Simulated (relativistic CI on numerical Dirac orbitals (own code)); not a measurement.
Calculated at this level of theory: Dirac-Coulomb-Breit CI, KLI orbitals optimised for each configuration, model QED (radiative potential, 1s self-energy scaled to tabulated hydrogen-like ionisation energies), unscaled Slater integrals (own radial code, finite nucleus).

CI space (outside the closed core [Ne]): 3s2 3p2, 3s2 3p 3d, 3s 3p3, 3s2 3d2, 3p4, 3s 3p2 3d, 3p2 3d2, 3s 3p 3d2, 3p3 3d, 3s2 3d 4s, 3s2 3d 4p, 3s2 3p 4s, 3s 3p 3d 4s, 3p3 4s, 3s2 3p 4p, 3s 3p 3d 4p, 3p3 4p, 3s2 3p 4d, 3p2 3d 4s, 3s2 3p 4f, 3s 3p2 4s, 3p2 3d 4p, 3s 3p2 4p, 3s 3p2 4d, 3s 3p2 4f, 3s2 4s2, 3s2 3p 5s, 3s2 4s 4p, 3s2 3p 5p, 3s2 3p 5d, 3s2 3p 5f, 3s2 3p 5g, 3s2 4p2, 3s 3p 4s2, 3s 3p 4s 4p, 3s 3p2 5s. Levels of other configurations are missing.

At this charge energies of transitions that change n are usually good to better than 1 %, and those within a shell (Δn = 0) to a few per cent.

Outline of the computed level scheme of Ra LXXV. Lowest level of each configuration: 3s2 3p2 3P_0 at 0.00 eV; 3s 3p3 3P°_2 at 1048.58 eV; 3s2 3p 3d 3F°_2 at 1095.85 eV; 3s 3p2 3d 3D_1 at 1328.72 eV; 3p4 3P_2 at 2146.48 eV.

Some strong electric-dipole decays among the lowest 45 levels: 3s2 3p 3d 3D°_1 → 3s2 3p2 3P_0 (2.3e+13 s⁻¹); 3s 3p2 3d 3D_1 → 3s 3p3 3D°_1 (2.1e+13 s⁻¹); 3s2 3p 3d 3P°_1 → 3s2 3p2 3P_1 (1.8e+13 s⁻¹); 3s2 3p 3d 3D°_2 → 3s2 3p2 1D_2 (1.8e+13 s⁻¹); 3s2 3p 3d 3P°_0 → 3s2 3p2 3P_1 (1.6e+13 s⁻¹); 3s 3p2 3d 3D_2 → 3s 3p3 3P°_2 (1.5e+13 s⁻¹); 3s 3p2 3d 3P_0 → 3s 3p3 3D°_1 (1.4e+13 s⁻¹); 3s 3p2 3d 3D_1 → 3s2 3p 3d 3F°_2 (1.2e+13 s⁻¹).

LS names give the leading component of a level, which can be under half, so a name can repeat, a term be missing and a line seem to break the LS rules.

Run time: the calculation behind this took 2.2 s (wall time) on one thread (processor not recorded).
